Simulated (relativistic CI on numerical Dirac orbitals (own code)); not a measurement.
Method of calculation: Dirac-Coulomb-Breit CI, orbitals from a KLI potential per configuration, a model potential for QED, unscaled Slater integrals (own radial code, finite nucleus).

Configurations in the expansion (outside the closed core [Ne]): 3s²3p², 3s²3p3d, 3s3p³, 3s²3d², 3p⁴, 3s3p²3d, 3p²3d², 3s3p3d², 3p³3d, 3s²3d4s, 3s²3p4s, 3s²3d4p, 3s²3p4p, 3s3p3d4s, 3s²3p4d, 3s²3p4f, 3p³4s, 3s3p3d4p, 3s3p²4s, 3p³4p, 3p²3d4s, 3s²4s², 3s3p²4p, 3s²3p5s, 3p²3d4p, 3s²4s4p, 3s3p²4d, 3s3p²4f, 3s²3p5p, 3s²3p5d, 3s²4p², 3s²3p5f, 3s²3p5g, 3s3p4s², 3s3p4s4p, 3s²3p6s. Levels of other configurations are missing.

At this charge energies of transitions that change n are usually good to better than 1 %, and those within a shell (Δn = 0) to a few per cent.

Outline of the computed level scheme of Mc CII. Lowest level of each configuration: 3s²3p² ³P0 at 0.00 eV; 3s3p³ ³P°2 at 3821.52 eV; 3s²3p3d ³F°2 at 3869.98 eV; 3s3p²3d ³D1 at 4214.32 eV; 3p⁴ ³P2 at 7705.16 eV; 3s²3d² ³F2 at 7884.54 eV.

Some strong electric-dipole decays among the lowest 45 levels: 3s²3d² ³P0 → 3s²3p3d ³D°1 (7.6e+14 s⁻¹); 3s²3d² ³F2 → 3s²3p3d ³D°1 (5.1e+14 s⁻¹); 3s²3p3d ³D°1 → 3s²3p² ³P0 (4.6e+14 s⁻¹); 3s3p²3d ³D1 → 3s3p³ ¹P°1 (4.5e+14 s⁻¹); 3s²3p3d ³P°1 → 3s²3p² ³P1 (3.9e+14 s⁻¹); 3s²3p3d ³D°2 → 3s²3p² ¹D2 (3.7e+14 s⁻¹); 3s²3p3d ³P°0 → 3s²3p² ³P1 (3.2e+14 s⁻¹); 3s3p²3d ³P0 → 3s3p³ ¹P°1 (3.2e+14 s⁻¹).

LS names give the leading component of a level, which can be under half, so a name can repeat, a term be missing and a line seem to break the LS rules.

Time and hardware: the calculation behind this took 3.7 s of wall time on one thread (processor not recorded).
